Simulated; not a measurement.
All-electron atom: Np19+ in [Xe] 4f14 5d6 (the NIST ground configuration). Method: scalar-relativistic Kohn-Sham, BLYP, spin-polarised, spherical densities, finite nucleus; open shells are filled with parallel spins first (spin-orbit coupling, left out, can overturn this in heavy ions); Fermi nuclear charge, rms radius 5.7436 fm; computed with a radial shooting solver on a logarithmic mesh with Libxc functionals.

Radial electron density D(r) = 4 pi r^2 rho(r):

```
   r/bohr * D(r) (the largest magnitude, 182, reaches the edge; | marks zero)
 0.002048 |                *
 0.002346 |                  *
 0.002688 |                     *
 0.003055 |                        *
   0.0035 |                           *
 0.004009 |                              *
 0.004593 |                                 *
 0.005221 |                                   *
 0.005981 |                                     *
 0.006853 |                                       *
 0.007851 |                                        *
 0.008923 |                                        *
  0.01022 |                                       *
  0.01171 |                                      *
  0.01342 |                                    *
  0.01525 |                                   *
  0.01747 |                                   *
  0.02002 |                                    *
  0.02275 |                                      *
  0.02607 |                                          *
  0.02986 |                                               *
  0.03421 |                                                   *
  0.03889 |                                                      *
  0.04455 |                                                      *
  0.05104 |                                                   *
  0.05848 |                                               *
  0.06646 |                                            *
  0.07614 |                                           *
  0.08724 |                                             *
  0.09915 |                                                 *
   0.1136 |                                                    *
   0.1301 |                                                   *
   0.1491 |                                            *
   0.1695 |                                     *
   0.1942 |                                *
   0.2224 |                                *
   0.2548 |                                    *
   0.2896 |                                     *
   0.3318 |                                  *
   0.3802 |                           *
   0.4356 |                   *
    0.495 |              *
   0.5672 |           *
   0.6498 |          *
   0.7385 |        *
   0.8461 |     *
   0.9694 |   *
    1.111 | *
    1.262 |*
    1.446 *
    1.657 *
    1.898 *
    2.157 *
    2.472 *
```

D(r) has 4 maxima, at r = 0.00844, 0.0418, 0.116, 0.287 bohr, and minima at 0.0169, 0.0737, 0.207 bohr, inside which lie 1.83, 10.84, 30.24 electrons.

Run time: the calculation behind this took 0.3 s on one thread (processor not recorded).
